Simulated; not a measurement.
Th VI, 85 electrons, occupied as [Hg] 6p5.

Method: Dirac Kohn-Sham, PBE, spin-unpolarised, spherical densities, point nucleus; open shells fill j = l - 1/2 first; computed with a radial shooting solver on a logarithmic mesh with Libxc functionals.

Energy parts (hartree):
part                       energy
total                 -26531.9838
kinetic                32185.0915
electron-nucleus      -68037.2986
Hartree                 9778.2928
exchange-correlation    -458.0695

Orbitals (lengths in bohr, moments of r in powers of bohr):
\begin{tabular}{lrrrrrr}
orbital & occ. & eigenvalue (hartree) & <r> & <r^4> & <r^2> & small-component weight \\ \hline
1s1/2 & 2 & -4037.458 & 0.01409 & 2.195e-07 & 0.0002780 & 1.21e-01 \\
2s1/2 & 2 & -749.2538 & 0.05842 & 0.00003014 & 0.004113 & 2.84e-02 \\
2p1/2 & 2 & -721.8473 & 0.04745 & 0.00001738 & 0.002849 & 2.85e-02 \\
2p3/2 & 4 & -595.6168 & 0.05741 & 0.00003171 & 0.004017 & 2.43e-02 \\
3s1/2 & 2 & -189.0477 & 0.1520 & 0.001075 & 0.02660 & 9.73e-03 \\
3p1/2 & 2 & -176.6411 & 0.1430 & 0.0009162 & 0.02397 & 9.67e-03 \\
3p3/2 & 4 & -147.7272 & 0.1610 & 0.001421 & 0.03013 & 8.44e-03 \\
3d3/2 & 4 & -127.9989 & 0.1390 & 0.0009056 & 0.02268 & 8.33e-03 \\
3d5/2 & 6 & -122.0695 & 0.1443 & 0.001028 & 0.02432 & 8.02e-03 \\
4s1/2 & 2 & -48.82717 & 0.3314 & 0.02212 & 0.1241 & 3.49e-03 \\
4p1/2 & 2 & -43.28392 & 0.3303 & 0.02269 & 0.1243 & 3.39e-03 \\
4p3/2 & 4 & -35.83145 & 0.3663 & 0.03396 & 0.1524 & 2.92e-03 \\
4d3/2 & 4 & -26.97811 & 0.3643 & 0.03625 & 0.1530 & 2.71e-03 \\
4d5/2 & 6 & -25.60046 & 0.3752 & 0.04059 & 0.1621 & 2.59e-03 \\
4f5/2 & 6 & -13.98937 & 0.3675 & 0.04562 & 0.1588 & 2.25e-03 \\
4f7/2 & 8 & -13.63809 & 0.3730 & 0.04824 & 0.1634 & 2.20e-03 \\
5s1/2 & 2 & -12.09367 & 0.6976 & 0.4156 & 0.5439 & 1.09e-03 \\
5p1/2 & 2 & -9.98524 & 0.7282 & 0.5069 & 0.5954 & 1.00e-03 \\
5p3/2 & 4 & -8.27484 & 0.8068 & 0.7629 & 0.7303 & 8.43e-04 \\
5d3/2 & 4 & -5.19325 & 0.9105 & 1.334 & 0.9407 & 6.60e-04 \\
5d5/2 & 6 & -4.94037 & 0.9382 & 1.504 & 0.9986 & 6.26e-04 \\
6s1/2 & 2 & -3.33483 & 1.501 & 8.748 & 2.503 & 2.83e-04 \\
6p1/2 & 2 & -2.69865 & 1.646 & 12.88 & 3.019 & 2.36e-04 \\
6p3/2 & 3 & -2.37053 & 1.819 & 19.04 & 3.680 & 1.98e-04 \\
\end{tabular}

The highest occupied level is 6p3/2 at -64.505 eV. Summed over all electrons, <r^2> = 42.48 bohr^2, which gives a Langevin (diamagnetic) susceptibility term of -33.6 x 10^-6 cm^3/mol. The density falls to 0.001 e/bohr^3 at r = 3.36 bohr. For comparison, the ionisation energy in NIST's Atomic Spectra Database is 69 eV (theoretical). In exact Kohn-Sham theory the highest level is minus the ionisation energy, but local and semilocal functionals leave it too shallow, through self-interaction and a potential that decays too fast; potentials with the right tail come closer.

Beside tabulated values, note that spin-unpolarised runs miss the spin-polarisation part of the exchange energy of open shells.

The run behind this needed 0.18 s of wall time on one thread (processor not recorded).
